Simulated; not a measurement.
Molecular dynamics of F₃GeH

input.yaml

```yaml
crystal:
  periodic: [false, false, false]
  atoms:
    - { symbol: Ge, position_ang: [0.000305, 0.0, 0.060907] }
    - { symbol: H, position_ang: [0.000113, 0.0, 1.594289] }
    - { symbol: F, position_ang: [1.605429, 0.0, -0.594256] }
    - { symbol: F, position_ang: [-0.802124, 1.390006, -0.59457] }
    - { symbol: F, position_ang: [-0.802124, -1.390006, -0.59457] }
basis:
  gaussian: { orbitals: def2-SVP }
hamiltonian:
  xc: pbe
  dispersion: d4
md:
  timestep: 0.25
  n_steps: 100
  ensemble: nve
  temperature: 300.0
  initial_velocities: maxwell_boltzmann
  seed: 734984
```

Run as:

```bash
$ dft run input.yaml --threads 1 --pin off --max-ram 2048MiB --backend cpu --events-out ev --progress --plain --runs-dir out
```

It starts from a relaxed structure.

Output, in part (one step line in 2, the closing report, with atoms numbered from 0):

```
md step     0: t =     0.00 fs  T =   300.0 K  F+E_penalty+E_count = -64658.15527891 eV  E_kin = 0.116334 eV  conserved = -64658.03894491 eV  (24 SCF iters)
md step     2: t =     0.50 fs  T =   298.4 K  F+E_penalty+E_count = -64658.15466611 eV  E_kin = 0.115722 eV  conserved = -64658.03894426 eV  (19 SCF iters)
md step     4: t =     1.00 fs  T =   294.1 K  F+E_penalty+E_count = -64658.15297058 eV  E_kin = 0.114028 eV  conserved = -64658.03894279 eV  (20 SCF iters)
md step     6: t =     1.50 fs  T =   287.1 K  F+E_penalty+E_count = -64658.15028947 eV  E_kin = 0.111349 eV  conserved = -64658.03894067 eV  (19 SCF iters)
md step     8: t =     2.00 fs  T =   278.1 K  F+E_penalty+E_count = -64658.14676094 eV  E_kin = 0.107823 eV  conserved = -64658.03893817 eV  (20 SCF iters)
md step    10: t =     2.50 fs  T =   267.2 K  F+E_penalty+E_count = -64658.14254771 eV  E_kin = 0.103612 eV  conserved = -64658.03893558 eV  (19 SCF iters)
md step    12: t =     3.00 fs  T =   255.0 K  F+E_penalty+E_count = -64658.13781883 eV  E_kin = 0.098886 eV  conserved = -64658.03893256 eV  (19 SCF iters)
md step    14: t =     3.50 fs  T =   241.9 K  F+E_penalty+E_count = -64658.13273572 eV  E_kin = 0.093805 eV  conserved = -64658.03893043 eV  (20 SCF iters)
md step    16: t =     4.00 fs  T =   228.2 K  F+E_penalty+E_count = -64658.12743504 eV  E_kin = 0.088507 eV  conserved = -64658.03892830 eV  (20 SCF iters)
md step    18: t =     4.50 fs  T =   214.3 K  F+E_penalty+E_count = -64658.12202413 eV  E_kin = 0.083097 eV  conserved = -64658.03892721 eV  (19 SCF iters)
md step    20: t =     5.00 fs  T =   200.2 K  F+E_penalty+E_count = -64658.11657396 eV  E_kin = 0.077647 eV  conserved = -64658.03892679 eV  (19 SCF iters)
md step    22: t =     5.50 fs  T =   186.2 K  F+E_penalty+E_count = -64658.11112233 eV  E_kin = 0.072196 eV  conserved = -64658.03892664 eV  (19 SCF iters)
md step    24: t =     6.00 fs  T =   172.1 K  F+E_penalty+E_count = -64658.10568115 eV  E_kin = 0.066754 eV  conserved = -64658.03892676 eV  (25 SCF iters)
md step    26: t =     6.50 fs  T =   158.1 K  F+E_penalty+E_count = -64658.10024674 eV  E_kin = 0.061320 eV  conserved = -64658.03892687 eV  (21 SCF iters)
md step    28: t =     7.00 fs  T =   144.1 K  F+E_penalty+E_count = -64658.09481407 eV  E_kin = 0.055887 eV  conserved = -64658.03892679 eV  (21 SCF iters)
md step    30: t =     7.50 fs  T =   130.1 K  F+E_penalty+E_count = -64658.08939134 eV  E_kin = 0.050465 eV  conserved = -64658.03892629 eV  (21 SCF iters)
md step    32: t =     8.00 fs  T =   116.3 K  F+E_penalty+E_count = -64658.08401325 eV  E_kin = 0.045088 eV  conserved = -64658.03892522 eV  (21 SCF iters)
md step    34: t =     8.50 fs  T =   102.7 K  F+E_penalty+E_count = -64658.07875036 eV  E_kin = 0.039827 eV  conserved = -64658.03892353 eV  (21 SCF iters)
md step    36: t =     9.00 fs  T =    89.7 K  F+E_penalty+E_count = -64658.07371228 eV  E_kin = 0.034791 eV  conserved = -64658.03892134 eV  (20 SCF iters)
md step    38: t =     9.50 fs  T =    77.7 K  F+E_penalty+E_count = -64658.06904301 eV  E_kin = 0.030124 eV  conserved = -64658.03891873 eV  (19 SCF iters)
md step    40: t =    10.00 fs  T =    67.0 K  F+E_penalty+E_count = -64658.06490898 eV  E_kin = 0.025993 eV  conserved = -64658.03891606 eV  (20 SCF iters)
md step    42: t =    10.50 fs  T =    58.2 K  F+E_penalty+E_count = -64658.06148011 eV  E_kin = 0.022566 eV  conserved = -64658.03891368 eV  (19 SCF iters)
md step    44: t =    11.00 fs  T =    51.6 K  F+E_penalty+E_count = -64658.05890774 eV  E_kin = 0.019996 eV  conserved = -64658.03891201 eV  (18 SCF iters)
md step    46: t =    11.50 fs  T =    47.4 K  F+E_penalty+E_count = -64658.05730279 eV  E_kin = 0.018392 eV  conserved = -64658.03891115 eV  (19 SCF iters)
md step    48: t =    12.00 fs  T =    45.9 K  F+E_penalty+E_count = -64658.05671970 eV  E_kin = 0.017808 eV  conserved = -64658.03891132 eV  (19 SCF iters)
md step    50: t =    12.50 fs  T =    47.0 K  F+E_penalty+E_count = -64658.05714801 eV  E_kin = 0.018236 eV  conserved = -64658.03891238 eV  (26 SCF iters)
md step    52: t =    13.00 fs  T =    50.5 K  F+E_penalty+E_count = -64658.05851510 eV  E_kin = 0.019601 eV  conserved = -64658.03891433 eV  (19 SCF iters)
md step    54: t =    13.50 fs  T =    56.2 K  F+E_penalty+E_count = -64658.06069770 eV  E_kin = 0.021781 eV  conserved = -64658.03891677 eV  (19 SCF iters)
md step    56: t =    14.00 fs  T =    63.5 K  F+E_penalty+E_count = -64658.06354154 eV  E_kin = 0.024622 eV  conserved = -64658.03891933 eV  (20 SCF iters)
md step    58: t =    14.50 fs  T =    72.1 K  F+E_penalty+E_count = -64658.06688363 eV  E_kin = 0.027962 eV  conserved = -64658.03892169 eV  (19 SCF iters)
md step    60: t =    15.00 fs  T =    81.6 K  F+E_penalty+E_count = -64658.07057344 eV  E_kin = 0.031650 eV  conserved = -64658.03892359 eV  (19 SCF iters)
md step    62: t =    15.50 fs  T =    91.7 K  F+E_penalty+E_count = -64658.07448910 eV  E_kin = 0.035564 eV  conserved = -64658.03892485 eV  (20 SCF iters)
md step    64: t =    16.00 fs  T =   102.2 K  F+E_penalty+E_count = -64658.07854659 eV  E_kin = 0.039621 eV  conserved = -64658.03892557 eV  (19 SCF iters)
md step    66: t =    16.50 fs  T =   112.9 K  F+E_penalty+E_count = -64658.08270040 eV  E_kin = 0.043775 eV  conserved = -64658.03892576 eV  (21 SCF iters)
md step    68: t =    17.00 fs  T =   123.8 K  F+E_penalty+E_count = -64658.08693778 eV  E_kin = 0.048012 eV  conserved = -64658.03892563 eV  (19 SCF iters)
md step    70: t =    17.50 fs  T =   135.0 K  F+E_penalty+E_count = -64658.09126719 eV  E_kin = 0.052342 eV  conserved = -64658.03892539 eV  (20 SCF iters)
md step    72: t =    18.00 fs  T =   146.4 K  F+E_penalty+E_count = -64658.09570391 eV  E_kin = 0.056779 eV  conserved = -64658.03892521 eV  (19 SCF iters)
md step    74: t =    18.50 fs  T =   158.2 K  F+E_penalty+E_count = -64658.10025562 eV  E_kin = 0.061330 eV  conserved = -64658.03892541 eV  (19 SCF iters)
md step    76: t =    19.00 fs  T =   170.2 K  F+E_penalty+E_count = -64658.10490882 eV  E_kin = 0.065983 eV  conserved = -64658.03892607 eV  (20 SCF iters)
md step    78: t =    19.50 fs  T =   182.3 K  F+E_penalty+E_count = -64658.10961964 eV  E_kin = 0.070692 eV  conserved = -64658.03892737 eV  (20 SCF iters)
md step    80: t =    20.00 fs  T =   194.4 K  F+E_penalty+E_count = -64658.11430841 eV  E_kin = 0.075379 eV  conserved = -64658.03892924 eV  (19 SCF iters)
md step    82: t =    20.50 fs  T =   206.1 K  F+E_penalty+E_count = -64658.11886071 eV  E_kin = 0.079929 eV  conserved = -64658.03893216 eV  (20 SCF iters)
md step    84: t =    21.00 fs  T =   217.1 K  F+E_penalty+E_count = -64658.12313050 eV  E_kin = 0.084196 eV  conserved = -64658.03893481 eV  (20 SCF iters)
md step    86: t =    21.50 fs  T =   227.0 K  F+E_penalty+E_count = -64658.12695456 eV  E_kin = 0.088017 eV  conserved = -64658.03893804 eV  (20 SCF iters)
md step    88: t =    22.00 fs  T =   235.2 K  F+E_penalty+E_count = -64658.13016270 eV  E_kin = 0.091222 eV  conserved = -64658.03894062 eV  (19 SCF iters)
md step    90: t =    22.50 fs  T =   241.5 K  F+E_penalty+E_count = -64658.13259785 eV  E_kin = 0.093655 eV  conserved = -64658.03894274 eV  (20 SCF iters)
md step    92: t =    23.00 fs  T =   245.5 K  F+E_penalty+E_count = -64658.13413153 eV  E_kin = 0.095187 eV  conserved = -64658.03894420 eV  (19 SCF iters)
md step    94: t =    23.50 fs  T =   246.9 K  F+E_penalty+E_count = -64658.13467909 eV  E_kin = 0.095734 eV  conserved = -64658.03894481 eV  (19 SCF iters)
md step    96: t =    24.00 fs  T =   245.7 K  F+E_penalty+E_count = -64658.13421037 eV  E_kin = 0.095266 eV  conserved = -64658.03894450 eV  (20 SCF iters)
md step    98: t =    24.50 fs  T =   241.9 K  F+E_penalty+E_count = -64658.13275345 eV  E_kin = 0.093810 eV  conserved = -64658.03894339 eV  (20 SCF iters)
md step   100: t =    25.00 fs  T =   235.8 K  F+E_penalty+E_count = -64658.13039023 eV  E_kin = 0.091449 eV  conserved = -64658.03894156 eV  (26 SCF iters)
Total energy: -64658.13041717 eV, -2376.1424659760 hartree
Atom 0 at    -0.002714    -0.007786     0.079337 Å, force    -0.238480    -0.333757    -0.641208 eV/Å
Atom 1 at    -0.009147    -0.029427     1.599031 Å, force    -0.002044     0.008328     0.211032 eV/Å
Atom 2 at     1.575181     0.046924    -0.621367 Å, force     0.262099    -0.155441     0.073263 eV/Å
Atom 3 at    -0.749519     1.383652    -0.623844 Å, force    -0.241137     0.127798     0.102732 eV/Å
Atom 4 at    -0.812449    -1.399248    -0.608893 Å, force     0.219562     0.353071     0.254181 eV/Å
Dipole moment:    -0.003807    -0.012966     0.534937 e Å
```

All steps were run. The conserved energy stayed within 0.0068 meV per atom of its start (net change 0.0006 meV per atom), so the integration is sound. A run of 0.025 ps of so small a system gives no equilibrium averages.

The same pairs are bonded in the first frame and the last. Pairs count as bonded within 1.25 times the sum of covalent radii (0.12 Å more for H–H).

Last frame:

```xyz
5
Properties=species:S:1:pos:R:3
Ge -0.003 -0.008 0.079
H -0.009 -0.029 1.599
F 1.575 0.047 -0.621
F -0.750 1.384 -0.624
F -0.812 -1.399 -0.609
```

The run took 2.5 min on 1 thread of Arm Neoverse V2, on a shared host, peak memory 0.14 GiB.
